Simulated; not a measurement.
Ionisation ladder of plutonium, from Pu XLV to Pu LXVI. Each ion is in the ground configuration listed by NIST, and IE = E(next ion) - E(this ion). Calculated with a radial shooting solver on a logarithmic mesh with Libxc functionals: non-relativistic Kohn-Sham, TPSS, spin-polarised, spherical densities, point nucleus; open shells are filled with parallel spins first (spin-orbit coupling, left out, can overturn this in heavy ions); meta-GGA in the generalised Kohn-Sham scheme; relativity is left out, which matters for an element this heavy.

\begin{tabular}{lrrrrrrr}
species & configuration & IE, Delta-SCF (eV) & -e(HOMO) (eV) & HOMO & IE, NIST (eV) & kind & error (eV) \\ \hline
Pu XLV & [Kr] 4d10 4f4 & 2185.5 & 2147.7 & 4f up & 2150 & theory & +35.5 \\
Pu XLVI & [Kr] 4d10 4f3 & 2261.7 & 2223.5 & 4f up & 2230 & theory & +31.7 \\
Pu XLVII & [Kr] 4d10 4f2 & 2338.7 & 2300.1 & 4f up & 2310 & theory & +28.7 \\
Pu XLVIII & [Kr] 4d10 4f1 & 2416.5 & 2377.5 & 4f up & 2390 & theory & +26.5 \\
Pu XLIX & [Kr] 4d10 & 2787.2 & 2751.6 & 4d & 2774 & theory & +13.2 \\
Pu L & [Kr] 4d9 & 2858.8 & 2822.9 & 4d down & 2844 & theory & +14.8 \\
Pu LI & [Kr] 4d8 & 2930.6 & 2894.6 & 4d down & 2918 & theory & +12.6 \\
Pu LII & [Kr] 4d7 & 3002.7 & 2966.6 & 4d down & 2997 & theory & +5.7 \\
Pu LIII & [Kr] 4d6 & 3074.9 & 3038.8 & 4d down & 3072 & theory & +2.9 \\
Pu LIV & [Kr] 4d5 & 3167.7 & 3130.6 & 4d up & 3146 & theory & +21.7 \\
Pu LV & [Kr] 4d4 & 3242.3 & 3205.0 & 4d up & 3290 & theory & -47.7 \\
Pu LVI & [Kr] 4d3 & 3317.2 & 3279.7 & 4d up & 3366 & theory & -48.8 \\
Pu LVII & [Kr] 4d2 & 3392.3 & 3354.7 & 4d up & 3449 & theory & -56.7 \\
Pu LVIII & [Kr] 4d1 & 3467.5 & 3429.9 & 4d up & 3527 & theory & -59.5 \\
Pu LIX & [Kr] & 3759.1 & 3723.5 & 4p & 3836 & theory & -76.9 \\
Pu LX & [Ar] 3d10 4s2 4p5 & 3829.7 & 3794.5 & 4p down & 3911 & theory & -81.3 \\
Pu LXI & [Ar] 3d10 4s2 4p4 & 3898.9 & 3864.6 & 4p down & 3993 & theory & -94.1 \\
Pu LXII & [Ar] 3d10 4s2 4p3 & 3991.7 & 3955.6 & 4p up & 4068 & theory & -76.3 \\
Pu LXIII & [Ar] 3d10 4s2 4p2 & 4063.5 & 4027.8 & 4p up & 4496 & theory & -432.5 \\
Pu LXIV & [Ar] 3d10 4s2 4p1 & 4134.0 & 4099.1 & 4p up & 4585 & theory & -451.0 \\
Pu LXV & [Ar] 3d10 4s2 & 4321.0 & 4288.1 & 4s & 4807 & theory & -486.0 \\
Pu LXVI & [Ar] 3d10 4s1 & 4398.9 & 4365.7 & 4s up & 4890 & theory & -491.1 \\
\end{tabular}

Reference values: NIST Atomic Spectra Database (exp. = measured, semi-emp. = semi-empirical, theory = theoretical value adopted there). The ionisation energy per charge of the ion left behind rises most, in proportion, at Pu XLIX ([Kr] 4d10), from 50.344 to 56.882 eV. Relativity is left out here, which matters for elements this heavy. Open shells are spherical and high-spin; term and fine-structure splittings are not resolved.

Run times: 23 timed runs behind this took 0.09 to 0.14 s of wall time each (median 0.12 s), on one thread (processor not recorded).
